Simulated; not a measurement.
Values are calculated unless marked as measured or tabulated.
Species: the protactinium ion Pa2+. Configuration: [Rn] 5f2 6d1 (the NIST ground configuration).

Level of theory: scalar-relativistic Kohn-Sham, PBE, spin-unpolarised, spherical densities, finite nucleus; Fermi nuclear charge, rms radius 5.6995 fm (a radial shooting solver on a logarithmic mesh with Libxc functionals).

Energy parts (hartree):
total: -27189.9119
kinetic: 31794.4231
electron-nucleus: -68624.9734
Hartree: 10102.8074
exchange-correlation: -462.1691

Orbitals (lengths in bohr, moments of r in powers of bohr; r(90%) holds 90 % of the orbital's charge):
orbital,occ.,eigenvalue (hartree),<r^2>,r(90%),<r^4>
1s,2,-4149.051,0.0002701,0.0257,2.077e-07
2s,2,-773.0034,0.004041,0.0910,0.00002860
2p,6,-645.1143,0.003591,0.0885,0.00002573
3s,2,-194.7782,0.02588,0.221,0.001010
3p,6,-159.1517,0.02762,0.231,0.001194
3d,10,-127.6079,0.02299,0.217,0.0009209
4s,2,-49.60756,0.1199,0.466,0.02055
4p,6,-37.95713,0.1395,0.506,0.02840
4d,10,-26.01672,0.1526,0.539,0.03591
4f,14,-13.29522,0.1539,0.562,0.04253
5s,2,-11.28413,0.5201,0.963,0.3795
5p,6,-7.70948,0.6616,1.09,0.6261
5d,10,-3.89407,0.9336,1.32,1.324
6s,2,-2.14798,2.543,2.14,9.250
6p,6,-1.29361,3.834,2.66,21.71
5f,2,-0.55423,2.933,2.51,18.95
6d,1,-0.51447,8.985,4.19,129.9

The highest occupied level is 6d at -14.000 eV. For comparison, the ionisation energy in NIST's Atomic Spectra Database is 18.6 eV (semi-empirical). In exact Kohn-Sham theory the highest level is minus the ionisation energy, but local and semilocal functionals leave it too shallow, through self-interaction and a potential that decays too fast; potentials with the right tail come closer. The density falls to 0.001 e/bohr^3 at r = 4.10 bohr. Summed over all electrons, <r^2> = 62.52 bohr^2, which gives a Langevin (diamagnetic) susceptibility term of -49.5 x 10^-6 cm^3/mol. The electron density at the nucleus is 6.298e+06 e/bohr^3 (large components only).

Beside tabulated values, note that spin-unpolarised runs miss the spin-polarisation part of the exchange energy of open shells, and scalar-relativistic runs lack spin-orbit coupling.

Time and hardware: the calculation behind this needed 0.23 s (wall time) on one thread (processor not recorded).
